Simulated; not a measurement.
Coupled-cluster diagnostics for Cu(SMe2)(OMe) (C₃H₉CuOS).

Geometry of the singlet (r2SCAN-D4/def2-SVP):

| atom | x (Å) | y (Å) | z (Å) |
| --- | --- | --- | --- |
| Cu1 | -0.0349 | -0.7561 | 0.1872 |
| S2 | 0.8591 | 0.9554 | -0.7180 |
| C3 | 1.0640 | 2.1802 | 0.6186 |
| C4 | -0.4680 | 1.7658 | -1.6723 |
| H5 | 0.1165 | 2.3337 | 1.1538 |
| H6 | 1.4308 | 3.1279 | 0.1970 |
| H7 | 1.8126 | 1.7709 | 1.3100 |
| H8 | -1.3519 | 1.9362 | -1.0418 |
| H9 | -0.0969 | 2.7147 | -2.0876 |
| H10 | -0.7293 | 1.0828 | -2.4916 |
| O11 | -0.8626 | -2.1010 | 0.9879 |
| C12 | -0.5077 | -3.4337 | 0.9011 |
| H13 | -0.5658 | -3.8578 | -0.1302 |
| H14 | -1.1891 | -4.0586 | 1.5213 |
| H15 | 0.5233 | -3.6606 | 1.2648 |

Correlated methods freeze 18 core orbitals.

Question: Estimate the CCSD(T) correlation energy, the shares of MP2 and (T), T1 and the reference's ⟨S²⟩ for: charge 0, singlet, own geometry in def2-SVP; charge 1, doublet, vertical in def2-SVP; and the rough time on 4 threads of Arm Neoverse V1 on a shared host.

Answer: 
```csv
state,basis,correlation (eV),MP2 share (%),(T) share (%),T1,⟨S²⟩ (pure),wall time
"charge 0, singlet, own geometry",def2-SVP,-31.513,94.8,3.4,0.021,0.00 (0.00),43 s
"charge 1, doublet, vertical",def2-SVP,-30.275,93.2,3.3,0.030,0.76 (0.75),3.3 min
```
Customary marks for T1 are 0.02 (closed shells), 0.045 (open shells) and about 0.05 (3d metals). T1 exceeds 0.02 in 2 of 2 rows and 0.045 in 0; the higher it lies, the less the single-reference result can be trusted.
